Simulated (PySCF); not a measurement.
**Ionisation energy of No⁵⁷⁺ by level of theory**

No⁵⁷⁺ [Kr] 4d9 [4d3/2^4 4d5/2^5, M_J = 5/2] → No⁵⁸⁺ [Kr] 4d8 [4d3/2^4 4d5/2^4, M_J = 4], as a difference of total energies. All numbers are calculated (PySCF 2.14, the two-component X2C-1e Hamiltonian, in an uncontracted even-tempered set (16 s from 9.6 bohr⁻², ratio 2.8; 14 p from 12 bohr⁻², ratio 2.8; 9 d from 12 bohr⁻², ratio 2.8; 3 f from 53 bohr⁻², ratio 3)). Correlated levels: [Ar] 3d10 frozen; the 88 highest virtual spinors dropped. "Screened" scales the spin-orbit matrix elements by Boettger's factors to mimic the two-electron term; Breit and QED terms are absent.

| method | ionisation energy (eV) |
| --- | --- |
| GHF (spin-free) | 3743.5 |
| GMP2 (spin-free) | 3744.0 |
| GHF (screened spin-orbit) | 3704.1 |
| GMP2 (screened spin-orbit) | 3704.6 |

Breit and QED terms and the two-electron picture change are absent.

The spin-free rows relax to the high-spin LS determinant and lack the spin-orbit shift.

The labels give the starting determinants; with spin-orbit coupling the two ends relaxed to ⟨J²⟩ = 8.75, ⟨L²⟩ = 6.39, ⟨S²⟩ = 1.14 and ⟨J²⟩ = 20.00, ⟨L²⟩ = 13.72, ⟨S²⟩ = 2.05.

For comparison: 3705 ± 6 eV (theoretical estimate listed by NIST; NIST Atomic Spectra Database, ionization energies).
